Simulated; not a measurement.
Task: These are the eigenvalues of the occupied orbitals of an atom or ion with whole-number occupations (Ry). All-electron calculation, non-relativistic Kohn-Sham, exchange-only LDA, spin-polarised, spherical densities, point nucleus. Program: a radial shooting solver on a logarithmic mesh with Libxc functionals.

orbital  eigenvalue
1s up     -6255.934
1s down   -6255.929
2s up     -1064.828
2s down   -1064.826
2p up     -1027.277
2p down   -1027.273
3s up     -259.2850
3s down   -259.2821
3p up     -241.2029
3p down   -241.1995
3d up     -207.3309
3d down   -207.3279
4s up     -60.84667
4s down   -60.84127
4p up     -52.78441
4p down   -52.77872
4d up     -37.81869
4d down   -37.81277
4f up     -17.35658
4f down   -17.35039
5s up     -12.15308
5s down   -12.13698
5p up      -9.30192
5p down    -9.28300
5d up      -4.54152
5d down    -4.50466
6s up      -2.34968
6s down    -2.15744
6p up      -1.68050

Which element is it, and in what charge state? The configuration may be excited. Open shells, if any, are filled with parallel spins first.

Result: Z = 85, astatine, charge +2: At2+ in [Hg] 6p3. The list shows which subshells hold electrons but not how many an open one holds; the 1s level, -3128 hartree, gives Z - s = 79.1 by -(Z - s)^2/2, which with screening narrows Z to a few neighbours, and the depths of the outer levels then fix element, charge and occupations together.

Time and hardware: the calculation behind this took 0.43 s of wall time on one thread (processor not recorded).
